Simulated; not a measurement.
Values are calculated unless marked as measured or tabulated.
Species: Pa2+. Configuration: [Hg] 5f2.25 6p5.75 6d1 (fractional occupations, a model configuration). Code: a radial shooting solver on a logarithmic mesh with Libxc functionals. Model: scalar-relativistic Kohn-Sham, B86b exchange with PBE correlation, spin-polarised, spherical densities, finite nucleus; open shells are filled with parallel spins first (spin-orbit coupling, left out, can overturn this in heavy ions); Fermi nuclear charge, rms radius 5.6995 fm.

Radial electron density D(r) = 4 pi r^2 rho(r):

r (bohr)  D(r) (e/bohr)   spin D(r)
0.001665          39.56   -0.000120
0.001939          47.22   -0.000139
0.002275          56.37   -0.000160
0.00267           66.56   -0.000180
0.003108          77.03   -0.000194
0.003647          88.55   -0.000200
0.00428           100.1   -0.000190
0.004983          110.4   -0.000157
0.005847          119.8  -0.0000849
0.006862          126.7   0.0000417
0.007988          130.4    0.000230
0.009374          130.7    0.000521
0.011             127.7    0.000927
0.01281           122.7     0.00143
0.01503           117.5     0.00208
0.01764           115.2     0.00282
0.02053           118.2     0.00356
0.02409           128.5     0.00427
0.02827           144.9     0.00479
0.03292           162.2     0.00508
0.03863           175.4     0.00526
0.04533           177.5     0.00581
0.05277           168.1     0.00754
0.06193           152.2      0.0120
0.07267           141.4      0.0210
0.0846            144.3      0.0353
0.09928           159.0      0.0583
0.1165            170.7      0.0925
0.1356            164.3       0.140
0.1592            138.3       0.212
0.1868            111.3       0.300
0.2175            103.6       0.375
0.2552            114.2       0.396
0.2995            122.4       0.317
0.3486            110.7       0.164
0.4091            81.92      0.0192
0.4801            55.06      0.0261
0.5589            42.26       0.243
0.6559            38.16       0.648
0.7697            34.01        1.10
0.896             26.79        1.43
1.052             18.76        1.64
1.234             13.33        1.71
1.437             10.47        1.68
1.686             8.235        1.54
1.978             5.887        1.32
2.303             3.716        1.04
2.703             1.960       0.731
3.172            0.8985       0.457
3.692            0.3875       0.258
4.333            0.1463       0.120
5.085           0.04896      0.0453
5.919           0.01443      0.0141
6.946          0.003018     0.00300
8.152         0.0004389    0.000438

D(r) has 4 maxima, at r = 0.00879, 0.0429, 0.120, 0.297 bohr, and minima at 0.0176, 0.0762, 0.212 bohr, inside which lie 1.85, 10.89, 30.09 electrons.

Run time: the run behind this needed 0.34 s of wall time on one thread (processor not recorded).
